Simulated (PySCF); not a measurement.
Calculation: PBE-D3(BJ)/def2-TZVP // PBE-D3(BJ)/def2-SVP (PySCF). Isolated molecules, 0 K electronic values unless said otherwise. Delta-SCF ions had no search for a lower state. 

Reference species (SMILES): `c1cc2occc2o1` (neutral, multiplicity 1).

```
Quantity                                           Result
------------------------------------------------  -------
HOMO–LUMO gap                                     3.81 eV
vertical ionisation energy (Delta-SCF)            7.91 eV
adiabatic ionisation energy (no zero-point term)  7.81 eV
S1 oscillator strength                              0.489
```

Changed species: `FC1(C2=C(C(C=C2)(F)F)C=C1)F` (E = C(F)(F); the reference has E = O).

### Question
Give the shifts of the HOMO–LUMO gap, vertical ionisation energy (Delta-SCF), adiabatic ionisation energy (no zero-point term) and S1 oscillator strength.

### Answer
the HOMO–LUMO gap decreases by 1.91 eV, to 1.90 eV; the vertical ionisation energy (Delta-SCF) rises by 0.39 eV, to 8.30 eV; the adiabatic ionisation energy (no zero-point term) goes up by 0.37 eV, to 8.18 eV; the S1 oscillator strength falls by 0.359, to 0.130.
